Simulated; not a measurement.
H₈PSi₃ (SMILES [SiH2]P([SiH3])[SiH3]), doublet, at a GFN2-xTB geometry; CCSD/STO-3G.

Starting point, a job that works:

Input for the program:
Input:
```yaml
crystal:
  periodic: [false, false, false]
  atoms:
    - {symbol: Si, position_ang: [-0.53553481, 1.95659748, -0.18433632]}
    - {symbol: P, position_ang: [-0.18297106, -0.03455366, 0.70585406]}
    - {symbol: Si, position_ang: [1.95119675, -0.44171437, 0.23864680]}
    - {symbol: Si, position_ang: [-1.28042654, -1.37952794, -0.68048368]}
    - {symbol: H, position_ang: [-1.97115061, 2.23838223, -0.07004645]}
    - {symbol: H, position_ang: [0.19729997, 2.93848098, 0.62251224]}
    - {symbol: H, position_ang: [2.24448884, -1.78709677, 0.72598334]}
    - {symbol: H, position_ang: [2.72504487, 0.56655955, 0.95728692]}
    - {symbol: H, position_ang: [2.22169908, -0.35381557, -1.19799027]}
    - {symbol: H, position_ang: [-2.68284589, -0.97943007, -0.60603474]}
    - {symbol: H, position_ang: [-0.79563989, -1.25598825, -2.05686705]}
    - {symbol: H, position_ang: [-1.08762608, -2.74375946, -0.19623004]}
basis:
  gaussian:
    orbitals: STO-3G
magnetization: {spin_polarized: true, initial_magnetization: 1}
correlation: {method: ccsd}
```

It converges to -1198.56950 Eh.

Edit:
Input:
```diff
   atoms:
-    - {symbol: Si, position_ang: [-0.53553481, 1.95659748, -0.18433632]}
-    - {symbol: P, position_ang: [-0.18297106, -0.03455366, 0.70585406]}
-    - {symbol: Si, position_ang: [1.95119675, -0.44171437, 0.23864680]}
-    - {symbol: Si, position_ang: [-1.28042654, -1.37952794, -0.68048368]}
-    - {symbol: H, position_ang: [-1.97115061, 2.23838223, -0.07004645]}
-    - {symbol: H, position_ang: [0.19729997, 2.93848098, 0.62251224]}
-    - {symbol: H, position_ang: [2.24448884, -1.78709677, 0.72598334]}
-    - {symbol: H, position_ang: [2.72504487, 0.56655955, 0.95728692]}
-    - {symbol: H, position_ang: [2.22169908, -0.35381557, -1.19799027]}
-    - {symbol: H, position_ang: [-2.68284589, -0.97943007, -0.60603474]}
-    - {symbol: H, position_ang: [-0.79563989, -1.25598825, -2.05686705]}
-    - {symbol: H, position_ang: [-1.08762608, -2.74375946, -0.19623004]}
+    - {symbol: Si, position_ang: [-1.01201412, 3.69743337, -0.34834516]}
+    - {symbol: P, position_ang: [-0.34576519, -0.06529695, 1.33387086]}
+    - {symbol: Si, position_ang: [3.68722747, -0.83471918, 0.45097709]}
+    - {symbol: Si, position_ang: [-2.41965548, -2.60692999, -1.28592779]}
+    - {symbol: H, position_ang: [-3.72493480, 4.22992938, -0.13236861]}
+    - {symbol: H, position_ang: [0.37284291, 5.55292427, 1.17637764]}
+    - {symbol: H, position_ang: [4.24146920, -3.37712345, 1.37190968]}
+    - {symbol: H, position_ang: [5.14958848, 1.07064238, 1.80901010]}
+    - {symbol: H, position_ang: [4.19840279, -0.66861453, -2.26387351]}
+    - {symbol: H, position_ang: [-5.06984397, -1.85085459, -1.14523968]}
+    - {symbol: H, position_ang: [-1.50354149, -2.37347381, -3.88691540]}
+    - {symbol: H, position_ang: [-2.05531542, -5.18495393, -0.37082103]}
 basis:
```

Question: What happens when this is run?

Answer: Coordinates in bohr were typed under position_ang. The run ends without an error, but with the wrong result: -1197.13401 Eh against -1198.56950 Eh for the correct input (900.8 kcal/mol). Signs: <S^2> 8.20 in place of 0.75.

Edit:
```diff
   gaussian:
-    orbitals: STO-3G
+  orbitals: STO-3G
 magnetization: {spin_polarized: true, initial_magnetization: 1}
```

Question: Predict the outcome of the edited job.

Answer: The block under gaussian lost its indent. The program stops before any SCF cycle: `Error: YAML parse error: error: line 17 column 11: 'gaussian:' is empty; name the basis at 'orbitals', or remove the key`.

Edit:
```diff
 correlation: {method: ccsd}
+accuracy: tight
```

Question: What does the program do after this edit?

Answer: accuracy has a value that isn't offered. The program stops before any SCF cycle: `Error: YAML parse error: error: line 21 column 1: unknown variant 'tight', expected one of low, medium, high`.

Edit:
```diff
     orbitals: STO-3G
-magnetization: {spin_polarized: true, initial_magnetization: 1}
+magnetization: {spin_polarized: true, initial_magnetization: 2}
 correlation: {method: ccsd}
```

Question: What happens when this is run?

Answer: initial_magnetization was given the multiplicity, not the unpaired electrons. The program stops before any SCF cycle: `Error: a molecule whose nuclei and cores have a total charge of 65 cannot have a net charge of 0 together with 2 unpaired electrons`.
